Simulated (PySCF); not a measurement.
PySCF input (MN15/def2-TZVPD):

```python
from pyscf import gto, scf, dft

mol = gto.M(
    atom='''
    Be   -0.00000000   -0.00000000   -0.95051621
    F     0.00000000    0.00000000    0.42245165
    ''',
    basis='def2-tzvpd',
    charge=0,
    spin=1,
    symmetry='C2v',
    verbose=4,
)

mf = dft.UKS(mol, xc='mn15').density_fit(auxbasis='def2-universal-jkfit')
mf.grids.level = 4
mf.conv_tol = 1e-9
mf.max_cycle = 100
mf.max_memory = 1500
mf.kernel()
if not mf.converged:
    mf = mf.newton()
    mf.kernel(mf.make_rdm1())
mf.analyze()
```

Output:

```
PySCF version 2.14.0

[INPUT] verbose = 4
[INPUT] num. atoms = 2
[INPUT] num. electrons = 13
[INPUT] charge = 0
[INPUT] spin (= nelec alpha-beta = 2S) = 1
[INPUT] symmetry C2v subgroup None
[INPUT] Mole.unit = angstrom
[INPUT] Symbol           X                Y                Z      unit          X                Y                Z       unit  Magmom
[INPUT]  1 Be     0.000000000000   0.000000000000  -0.950516210000 AA    0.000000000000   0.000000000000  -1.796215313860 Bohr   0.0
[INPUT]  2 F      0.000000000000   0.000000000000   0.422451650000 AA    0.000000000000   0.000000000000   0.798317919371 Bohr   0.0

nuclear repulsion = 13.8753281472445
point group symmetry = Coov, use subgroup C2v
symmetry origin: [0.0000000e+00 0.0000000e+00 1.4536355e-09]
symmetry axis x: [1. 0. 0.]
symmetry axis y: [0. 1. 0.]
symmetry axis z: [0. 0. 1.]
num. orbitals of irrep A1 = 29
num. orbitals of irrep A2 = 5
num. orbitals of irrep B1 = 14
num. orbitals of irrep B2 = 14
number of shells = 24
number of NR pGTOs = 86
number of NR cGTOs = 62
basis = def2-tzvpd
ecp = {}

******** <class 'pyscf.df.df_jk.DFSymAdaptedUKS'> ********
method = DFSymAdaptedUKS
initial guess = minao
damping factor = 0
level_shift factor = 0
DIIS = <class 'pyscf.scf.diis.CDIIS'>
diis_start_cycle = 1
diis_space = 8
diis_damp = 0
SCF conv_tol = 1e-09
SCF conv_tol_grad = None
SCF max_cycles = 100
direct_scf = False
number electrons alpha = 7  beta = 6
XC library pyscf.dft.libxc version 7.1.2
    S. Lehtola, C. Steigemann, M. J. T. Oliveira, and M. A. L. Marques,  SoftwareX 7, 1–5 (2018)
XC functionals = mn15
    H. S. Yu, X. He, S. L. Li, and D. G. Truhlar,  Chem. Sci. 7, 5032–5051 (2016)
    H. S. Yu, X. He, S. L. Li, and D. G. Truhlar,  Chem. Sci. 7, 5032–5051 (2016)
radial grids:
    Treutler-Ahlrichs [JCP 102, 346 (1995); DOI:10.1063/1.469408] (M4) radial grids

becke partition: Becke, JCP 88, 2547 (1988); DOI:10.1063/1.454033
pruning grids: <function nwchem_prune>
grids dens level: 4
symmetrized grids: C2v
atomic radii adjust function: <function treutler_atomic_radii_adjust>
small_rho_cutoff = 0
Freeze 0 electrons in irreps []
    13 free electrons in irreps A1 A2 B1 B2
Set gradient conv threshold to 3.16228e-05
[...]
beta  HOMO (B2) = -0.478246083207449  LUMO (A1) = -0.0186229370228475
  HOMO = -0.236186393199  LUMO = -0.0186229370228  gap/eV = 5.92020
Extra cycle  E= -114.564941013603  delta_E= -3.47e-12  |g|= 8.21e-07  |ddm|= 4.45e-06
converged SCF energy = -114.564941013603  <S^2> = 0.75108517  2S+1 = 2.0010849
**** SCF Summaries ****
Total Energy =                        -114.564941013603431
Nuclear Repulsion Energy =              13.875328147244467
One-electron Energy =                 -186.611788511645955
Two-electron Energy =                   58.171519350798050
Two-electron Coulomb Energy =           71.418750030611449
DFT Exchange-Correlation Energy =      -13.247230679813399
HOMO-LUMO gap [eV] =                     5.920203189846677
Wave-function symmetry = A1
alpha occupancy for each irrep:     A1   A2   B1   B2
                                     5    0    1    1
beta  occupancy for each irrep:     A1   A2   B1   B2
                                     4    0    1    1
**** MO energy ****
alpha MO #1 (A1 #1), energy= -24.26373603204 occ= 1
alpha MO #2 (A1 #2), energy= -4.08864937408893 occ= 1
alpha MO #3 (A1 #3), energy= -1.19648803501703 occ= 1
alpha MO #4 (A1 #4), energy= -0.525747685873583 occ= 1
alpha MO #5 (B1 #1), energy= -0.477610900230074 occ= 1
alpha MO #6 (B2 #1), energy= -0.477610900230075 occ= 1
alpha MO #7 (A1 #5), energy= -0.236186393198707 occ= 1
alpha MO #8 (B1 #2), energy= -0.0127456759351592 occ= 0
alpha MO #9 (B2 #2), energy= -0.012745675935159 occ= 0
alpha MO #10 (A1 #6), energy= 0.046641786390325 occ= 0
alpha MO #11 (A1 #7), energy= 0.0651037561599141 occ= 0
alpha MO #12 (B1 #3), energy= 0.0884582699683399 occ= 0
alpha MO #13 (B2 #3), energy= 0.0884582699683399 occ= 0
alpha MO #14 (A1 #8), energy= 0.154238633783174 occ= 0
alpha MO #15 (A1 #9), energy= 0.178062642241272 occ= 0
alpha MO #16 (B1 #4), energy= 0.18729611167566 occ= 0
alpha MO #17 (B2 #4), energy= 0.18729611167566 occ= 0
alpha MO #18 (B1 #5), energy= 0.295872341254668 occ= 0
alpha MO #19 (B2 #5), energy= 0.295872341254667 occ= 0
alpha MO #20 (A1 #10), energy= 0.304981541998497 occ= 0
alpha MO #21 (A1 #11), energy= 0.351989424140648 occ= 0
alpha MO #22 (A2 #1), energy= 0.351989429522465 occ= 0
alpha MO #23 (A1 #12), energy= 0.394814634899643 occ= 0
alpha MO #24 (A1 #13), energy= 0.461688512707624 occ= 0
alpha MO #25 (B1 #6), energy= 0.489519579414921 occ= 0
alpha MO #26 (B2 #6), energy= 0.489519579414922 occ= 0
alpha MO #27 (A2 #2), energy= 0.609406738144564 occ= 0
alpha MO #28 (A1 #14), energy= 0.609406753286997 occ= 0
alpha MO #29 (A1 #15), energy= 0.646322997531569 occ= 0
alpha MO #30 (B1 #7), energy= 0.706576484006963 occ= 0
alpha MO #31 (B2 #7), energy= 0.706576484006963 occ= 0
alpha MO #32 (A1 #16), energy= 0.798997146319628 occ= 0
alpha MO #33 (B1 #8), energy= 0.963533738766803 occ= 0
alpha MO #34 (B2 #8), energy= 0.963533738766801 occ= 0
alpha MO #35 (A1 #17), energy= 1.13037483012011 occ= 0
alpha MO #36 (A1 #18), energy= 1.34411270848386 occ= 0
alpha MO #37 (B1 #9), energy= 2.23366294995749 occ= 0
alpha MO #38 (B2 #9), energy= 2.23366294995749 occ= 0
alpha MO #39 (A1 #19), energy= 2.25716496064754 occ= 0
alpha MO #40 (A2 #3), energy= 2.2571674714427 occ= 0
alpha MO #41 (A1 #20), energy= 2.56474621611603 occ= 0
alpha MO #42 (B1 #10), energy= 3.31168872153927 occ= 0
alpha MO #43 (B2 #10), energy= 3.31168872153927 occ= 0
alpha MO #44 (A1 #21), energy= 3.39264317575095 occ= 0
alpha MO #45 (A1 #22), energy= 4.10913950995165 occ= 0
alpha MO #46 (B1 #11), energy= 5.46770733751981 occ= 0
alpha MO #47 (B2 #11), energy= 5.4677073375198 occ= 0
alpha MO #48 (A1 #23), energy= 6.18220989470788 occ= 0
alpha MO #49 (A1 #24), energy= 6.7426454017924 occ= 0
alpha MO #50 (A2 #4), energy= 6.7426568740321 occ= 0
alpha MO #51 (B1 #12), energy= 6.75789358871828 occ= 0
alpha MO #52 (B2 #12), energy= 6.75789358871827 occ= 0
alpha MO #53 (B1 #13), energy= 6.77757234306123 occ= 0
alpha MO #54 (B2 #13), energy= 6.77757234306126 occ= 0
alpha MO #55 (A1 #25), energy= 6.90468972298875 occ= 0
alpha MO #56 (A1 #26), energy= 7.20096809040182 occ= 0
alpha MO #57 (B1 #14), energy= 8.25769311819136 occ= 0
alpha MO #58 (B2 #14), energy= 8.25769311819135 occ= 0
alpha MO #59 (A2 #5), energy= 8.2598202982584 occ= 0
alpha MO #60 (A1 #27), energy= 8.25983315544357 occ= 0
alpha MO #61 (A1 #28), energy= 8.53394211845281 occ= 0
alpha MO #62 (A1 #29), energy= 54.7623718141141 occ= 0
beta  MO #1 (A1 #1), energy= -24.2636683479493 occ= 1
beta  MO #2 (A1 #2), energy= -4.07913097492163 occ= 1
beta  MO #3 (A1 #3), energy= -1.19587699787349 occ= 1
beta  MO #4 (A1 #4), energy= -0.523448467606421 occ= 1
beta  MO #5 (B1 #1), energy= -0.478246083207449 occ= 1
beta  MO #6 (B2 #1), energy= -0.478246083207449 occ= 1
beta  MO #7 (A1 #5), energy= -0.0186229370228475 occ= 0
beta  MO #8 (B1 #2), energy= 0.0586002548155691 occ= 0
beta  MO #9 (B2 #2), energy= 0.0586002548155692 occ= 0
beta  MO #10 (A1 #6), energy= 0.070804256887027 occ= 0
beta  MO #11 (A1 #7), energy= 0.106241674215457 occ= 0
beta  MO #12 (B1 #3), energy= 0.106550250775944 occ= 0
beta  MO #13 (B2 #3), energy= 0.106550250775946 occ= 0
beta  MO #14 (A1 #8), energy= 0.184917944440705 occ= 0
beta  MO #15 (B1 #4), energy= 0.206193807150255 occ= 0
beta  MO #16 (B2 #4), energy= 0.206193807150256 occ= 0
beta  MO #17 (A1 #9), energy= 0.232015610826372 occ= 0
beta  MO #18 (B1 #5), energy= 0.366374768647694 occ= 0
beta  MO #19 (B2 #5), energy= 0.366374768647693 occ= 0
beta  MO #20 (A2 #1), energy= 0.402346150928901 occ= 0
beta  MO #21 (A1 #10), energy= 0.402346299202978 occ= 0
beta  MO #22 (A1 #11), energy= 0.409405066070447 occ= 0
beta  MO #23 (A1 #12), energy= 0.48738644734631 occ= 0
beta  MO #24 (A1 #13), energy= 0.566678878614191 occ= 0
beta  MO #25 (B1 #6), energy= 0.626068404625955 occ= 0
beta  MO #26 (B2 #6), energy= 0.626068404625968 occ= 0
beta  MO #27 (A1 #14), energy= 0.648431064233038 occ= 0
beta  MO #28 (A2 #2), energy= 0.651639024431106 occ= 0
beta  MO #29 (A1 #15), energy= 0.651639276691422 occ= 0
beta  MO #30 (B1 #7), energy= 0.721230634104635 occ= 0
beta  MO #31 (B2 #7), energy= 0.721230634104638 occ= 0
beta  MO #32 (A1 #16), energy= 0.952557110386778 occ= 0
beta  MO #33 (B1 #8), energy= 1.04217035209258 occ= 0
beta  MO #34 (B2 #8), energy= 1.0421703520926 occ= 0
beta  MO #35 (A1 #17), energy= 1.15556395509024 occ= 0
beta  MO #36 (A1 #18), energy= 1.39868788881686 occ= 0
beta  MO #37 (B1 #9), energy= 2.23390194388357 occ= 0
beta  MO #38 (B2 #9), energy= 2.23390194388357 occ= 0
beta  MO #39 (A1 #19), energy= 2.25477574380643 occ= 0
beta  MO #40 (A2 #3), energy= 2.25477817492976 occ= 0
```
